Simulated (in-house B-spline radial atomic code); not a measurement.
How numerical settings move a run on neutral protactinium, [Rn] 5f2 6d1 7s2. Computed with an all-electron radial atomic-structure program (B-spline basis): Dirac-Kohn-Sham PBE, spherical fractional occupations, Fermi nucleus of rms radius 5.69952 fm.

Command:
```bash
python run_scf.py task.json out
```
Settings of the sound reference run:
```
Z                91
electrons        91
configuration    [Rn] 5f2 6d1 7s2
hamiltonian      dirac
method           pbe,pbe
spin_polarised   False
nucleus          fermi
rms_radius       5.699522
mass_number      231
atomic_mass      231.0359
speed_of_light   137.036
knot_spacing     0.22
spline_order     8
gauss_points     12
box_radius       50
max_iterations   70
damping          0.5
damped_steps     3
diis_vectors     10
tolerance        1e-08
start            Thomas-Fermi
```

Time taken, with all properties: 3.3 s on 1 thread of Arm Neoverse N1 (shared host).

It converges in 11 iterations to -27286.391579 hartree, with 5f7/2 at -1.95965 eV. The other runs change the listed settings, some to values that make no sense; their results aren't properties of the atom or ion. Radii are in bohr (the nuclear one in fm), a minus after a letter asks for a j subshell, and «unchanged» means within 1e-8 hartree. The run stops when the residual is below 10 × tolerance × max(1, Z/10), or a noise floor if that is larger, and the energy moves by less than 1e-8 × √|E| hartree; so very loose and very tight tolerances often act alike.

| changed settings | outcome |
| --- | --- |
| box_radius = 5 | converged in 9 iterations, energy +4.26e-01 hartree from the reference, 5f7/2 level +5.3e+00 eV (the program warns: 5f7/2 has a positive eigenvalue: unbound, held by the box; 5f5/2 has a positive eigenvalue: unbound, held by the box) |
| gauss_points = 3, max_iterations = 100, damped_steps = 0, diis_vectors = 20 | converged in 10 iterations, energy +1.83e-02 hartree from the reference, 5f7/2 level +5.5e-05 eV |
| box_radius = 2 | converged in 9 iterations, energy +3.68e+01 hartree from the reference, 5f7/2 level +8.7e+01 eV (the program warns: 5f7/2 has a positive eigenvalue: unbound, held by the box; 6s1/2 has a positive eigenvalue: unbound, held by the box) |
| box_radius = 15 | converged in 11 iterations, energy +2.35e-05 hartree from the reference, 5f7/2 level +3.5e-03 eV (the program warns: 5f7/2 reaches the box edge; 5f5/2 reaches the box edge) |
| knot_spacing = 0.3, spline_order = 3, box_radius = 5, max_iterations = 60, damping = 0.2 | converged in 9 iterations, energy +4.77e+00 hartree from the reference, 5f7/2 level +5.2e+00 eV (the program warns: 5f7/2 has a positive eigenvalue: unbound, held by the box; 5f5/2 has a positive eigenvalue: unbound, held by the box) |
| box_radius = 25 | converged in 11 iterations, energy unchanged, 5f7/2 level +8.1e-07 eV |
| box_radius = 10 | converged in 11 iterations, energy +3.17e-03 hartree from the reference, 5f7/2 level +1.9e-01 eV (the program warns: 5f7/2 reaches the box edge; 5f5/2 reaches the box edge) |
| box_radius = 3 | converged in 9 iterations, energy +5.76e+00 hartree from the reference, 5f7/2 level +2.7e+01 eV (the program warns: 5f7/2 has a positive eigenvalue: unbound, held by the box; 6p3/2 has a positive eigenvalue: unbound, held by the box) |
| box_radius = 10, first_knot = 1.1e-05, max_iterations = 75, diis_vectors = 1, tolerance = 1e-05 | not converged after 75 iterations, last residual 5.8e+00, last energy +1.22e+03 hartree from the reference |
| spline_order = 3, box_radius = 5, max_iterations = 8, damped_steps = 0 | converged in 8 iterations, energy +1.64e+00 hartree from the reference, 5f7/2 level +5.7e+00 eV (the program warns: 5f7/2 has a positive eigenvalue: unbound, held by the box; 5f5/2 has a positive eigenvalue: unbound, held by the box) |
| box_radius = 7.5 | converged in 10 iterations, energy +3.51e-02 hartree from the reference, 5f7/2 level +1.1e+00 eV (the program warns: 5f7/2 reaches the box edge; 6p1/2 reaches the box edge) |

Question: What happens with tolerance = 1e-13?

Answer: Converged in 11 iterations, energy unchanged.

Question: What happens with electrons = 92, configuration = [Rn] 5f2 6d1 7s2 3f1, max_iterations = 75?

Answer: Stopped with error: there is no 3f shell.

Question: What happens with electrons = 92, configuration = [Rn] 5f2 6d1 7s2 8p-1, max_iterations = 50?

Answer: Converged in 14 iterations to -27286.3901 hartree, a different physical problem (warning: 8p1/2 has a positive eigenvalue: unbound, held by the box).

Question: What happens with method = hf, speed_of_light = 68.27133?

Answer: Stopped with error: Z/c is past the critical charge.
